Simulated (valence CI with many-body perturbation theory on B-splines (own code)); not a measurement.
Values are calculated unless marked as measured or tabulated.
Energy levels of Ds CIV

Level of theory: configuration interaction combined with many-body perturbation theory (CI+MBPT): five valence electrons over a frozen Dirac-Fock core [He], radial functions for each j: 9 s, 9 p, 8 d, 6 f, 3 g, 1 h, with the one-electron correlation potential Σ1, the two-electron term Σ2, the three-electron term Σ3, Breit, model QED; selected CI, second order for the rest (own B-spline code, finite nucleus).

No measured spectrum was set against this ion. As an estimate, large intervals hold to a few tenths of a per cent, small ones and those within an open d or f shell to about a per cent. Among the levels kept, up to 1700 cm⁻¹ of a level comes from second order outside the variational space, and about a tenth of that is noise between levels of different J, which matters for small intervals.

Levels 1 to 45 of 81, with energies above the lowest level, (2s^2 2p1/2^2 2p3/2) J=3/2. "Leading %" is the weight of the configuration and term that name the level; weights of strongly mixed levels are sums over their largest components and can fall short. In the jj column 3d3/2^4 stands for four electrons in 3d with j = 3/2.

```tsv
No.	Configuration	Term	J	E (eV)	Leading %	Second component	Leading jj
1	2s2 2p3	2P°	3/2	0	50	28 % 2s2 2p3 2D°	2s^2 2p1/2^2 2p3/2 (100 %)
2	2s2 2p3	4S°	3/2	10053	56	44 % 2s2 2p3 2D°	2s^2 2p1/2 2p3/2^2 (100 %)
3	2s2 2p3	2D°	5/2	10066	100		2s^2 2p1/2 2p3/2^2 (100 %)
4	2s2 2p3	2P°	1/2	10177	100		2s^2 2p1/2 2p3/2^2 (100 %)
5	2s 2p4	4P	5/2	10677	67	33 % 2s 2p4 2D	2s 2p1/2^2 2p3/2^2 (100 %)
6	2s 2p4	2S	1/2	10873	66	23 % 2s 2p4 4P	2s 2p1/2^2 2p3/2^2 (100 %)
7	2s 2p4	2P	3/2	10877	55	34 % 2s 2p4 2D	2s 2p1/2^2 2p3/2^2 (100 %)
8	2s2 2p2 3s	4P	1/2	18473	45	33 % 2s2 2p2 3s 2S	2s^2 2p1/2^2 3s (100 %)
9	2s2 2p2 3p	2P°	1/2	18663	48	37 % 2s2 2p2 3p 4D°	2s^2 2p1/2^2 3p1/2 (100 %)
10	2s2 2p3	2P°	3/2	20297	50	28 % 2s2 2p3 2D°	2s^2 2p3/2^3 (99 %)
11	2s 2p4	4P	3/2	20811	88	8 % 2s 2p4 2D	2s 2p1/2 2p3/2^3 (100 %)
12	2s 2p4	2D	5/2	20847	67	33 % 2s 2p4 4P	2s 2p1/2 2p3/2^3 (100 %)
13	2s 2p4	2D	3/2	20993	58	41 % 2s 2p4 2P	2s 2p1/2 2p3/2^3 (100 %)
14	2s 2p4	2P	1/2	20997	66	34 % 2s 2p4 4P	2s 2p1/2 2p3/2^3 (100 %)
15	2s2 2p2 3p	2P°	3/2	21640	37	19 % 2s2 2p2 3p 4D°	2s^2 2p1/2^2 3p3/2 (100 %)
16	2p5	2P°	3/2	21687	99		2p1/2^2 2p3/2^3 (99 %)
17	2s2 2p2 3d	2D	3/2	21781	44	31 % 2s2 2p2 3d 4F	2s^2 2p1/2^2 3d3/2 (100 %)
18	2s2 2p2 3d	2D	5/2	22390	38	17 % 2s2 2p2 3d 4D	2s^2 2p1/2^2 3d5/2 (100 %)
19	2s2 2p2 4s	4P	1/2	28026	45	33 % 2s2 2p2 4s 2S	2s^2 2p1/2^2 4s (100 %)
20	2s2 2p2 4p	2P°	1/2	28098	48	37 % 2s2 2p2 4p 4D°	2s^2 2p1/2^2 4p1/2 (100 %)
21	2s2 2p2 3s	4P	3/2	28580	88	9 % 2s2 2p2 3s 2P	2s^2 2p1/2 2p3/2 3s (100 %)
22	2s2 2p2 3s	2D	5/2	28591	66	34 % 2s2 2p2 3s 4P	2s^2 2p1/2 2p3/2 3s (100 %)
23	2s2 2p2 3s	2P	1/2	28598	67	33 % 2s2 2p2 3s 4P	2s^2 2p1/2 2p3/2 3s (100 %)
24	2s2 2p2 3s	2D	3/2	28606	64	36 % 2s2 2p2 3s 2P	2s^2 2p1/2 2p3/2 3s (100 %)
25	2s2 2p2 3p	4P°	1/2	28760	50	28 % 2s2 2p2 3p 4D°	2s^2 2p1/2 2p3/2 3p1/2 (100 %)
26	2s2 2p2 3p	4D°	3/2	28762	52	24 % 2s2 2p2 3p 2D°	2s^2 2p1/2 2p3/2 3p1/2 (100 %)
27	2s2 2p2 3p	2F°	5/2	28767	51	30 % 2s2 2p2 3p 2D°	2s^2 2p1/2 2p3/2 3p1/2 (100 %)
28	2s2 2p2 3p	2P°	3/2	28880	43	22 % 2s2 2p2 3p 2D°	2s^2 2p1/2 2p3/2 3p1/2 (98 %)
29	2s 2p3 3s	4P°	5/2	29139	50	23 % 2s 2p3 3s 6S°	2s 2p1/2^2 2p3/2 3s (100 %)
30	2s 2p3 3s	2P°	3/2	29194	34	21 % 2s 2p3 3s 4S°	2s 2p1/2^2 2p3/2 3s (96 %)
31	2s 2p3 3s	2P°	1/2	29316	44	28 % 2s 2p3 3s 4D°	2s 2p1/2^2 2p3/2 3s (100 %)
32	2s2 2p2 4p	2P°	3/2	29329	34	18 % 2s2 2p2 4p 4D°	2s^2 2p1/2^2 4p3/2 (94 %)
33	2s 2p3 3p	2D	5/2	29338	28	19 % 2s 2p3 3p 4D	2s 2p1/2^2 2p3/2 3p1/2 (100 %)
34	2s 2p3 3s	2P°	3/2	29342	40	19 % 2s 2p3 3s 4S°	2s 2p1/2^2 2p3/2 3s (96 %)
35	2s 2p3 3p	4P	3/2	29346	30	18 % 2s 2p3 3p 6P	2s 2p1/2^2 2p3/2 3p1/2 (100 %)
36	2s2 2p2 4d	2D	3/2	29378	44	31 % 2s2 2p2 4d 4F	2s^2 2p1/2^2 4d3/2 (99 %)
37	2s 2p3 3p	2P	1/2	29502	37	19 % 2s 2p3 3p 4P	2s 2p1/2^2 2p3/2 3p1/2 (100 %)
38	2s 2p3 3p	2D	3/2	29503	36	20 % 2s 2p3 3p 4F	2s 2p1/2^2 2p3/2 3p1/2 (99 %)
39	2s2 2p2 4d	2D	5/2	29640	38	17 % 2s2 2p2 4d 4D	2s^2 2p1/2^2 4d5/2 (100 %)
40	2s2 2p2 4f	2F°	5/2	29660	43	29 % 2s2 2p2 4f 4G°	2s^2 2p1/2^2 4f5/2 (100 %)
41	2s2 2p2 4f	2F°	7/2	29777	39	17 % 2s2 2p2 4f 2G°	2s^2 2p1/2^2 4f7/2 (100 %)
42	2s 2p4	4P	1/2	31157	43	34 % 2s 2p4 2S	2s 2p3/2^4 (100 %)
43	2s2 2p2 3p	4D°	5/2	31730	50	37 % 2s2 2p2 3p 4P°	2s^2 2p1/2 2p3/2 3p3/2 (100 %)
44	2s2 2p2 3p	2P°	1/2	31734	38	29 % 2s2 2p2 3p 4P°	2s^2 2p1/2 2p3/2 3p3/2 (100 %)
45	2s2 2p2 3p	2F°	7/2	31736	66	34 % 2s2 2p2 3p 4D°	2s^2 2p1/2 2p3/2 3p3/2 (100 %)
```

The ionisation energy to 2s2 2p2 3P_0 of the next ion comes out as 39060 eV (NIST: 39100 ± 500 eV (theoretical)). All 81 levels together are meant to be complete up to 32862 eV.

Time and hardware: the calculation behind this took 3.2 min on one thread of Intel Xeon Platinum 8375C (Ice Lake). The host was shared with other jobs, which can slow a run.
